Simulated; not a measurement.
I23+, 30 electrons, occupied as [Ar] 3d10 4s2. All-electron calculation, scalar-relativistic Kohn-Sham, exchange-only r2SCAN, spin-polarised, spherical densities, finite nucleus; meta-GGA in the generalised Kohn-Sham scheme; Fermi nuclear charge, rms radius 4.75 fm. Program: a radial shooting solver on a logarithmic mesh with Libxc functionals.

Unscreened Slater integrals over Kohn-Sham orbitals (eV). They are taken over the spin-up orbitals.

\begin{tabular}{lr}
integral & value \\ \hline
F0(4s,4s) & 37.419 \\
F0(4s,3d) & 47.043 \\
G2(4s,3d) & 4.3615 \\
F0(4s,3p) & 46.402 \\
G1(4s,3p) & 4.5107 \\
F0(4s,3s) & 46.302 \\
G0(4s,3s) & 3.4034 \\
F0(3d,3d) & 87.769 \\
F2(3d,3d) & 44.331 \\
F4(3d,3d) & 28.424 \\
F0(3d,3p) & 82.857 \\
F2(3d,3p) & 40.098 \\
G1(3d,3p) & 45.031 \\
G3(3d,3p) & 29.328 \\
F0(3d,3s) & 82.306 \\
G2(3d,3s) & 34.252 \\
F0(3p,3p) & 79.923 \\
F2(3p,3p) & 40.303 \\
F0(3p,3s) & 79.392 \\
G1(3p,3s) & 52.093 \\
F0(3s,3s) & 79.019 \\
\end{tabular}

Run time: the calculation behind this took 0.12 s of wall time on one thread (processor not recorded).
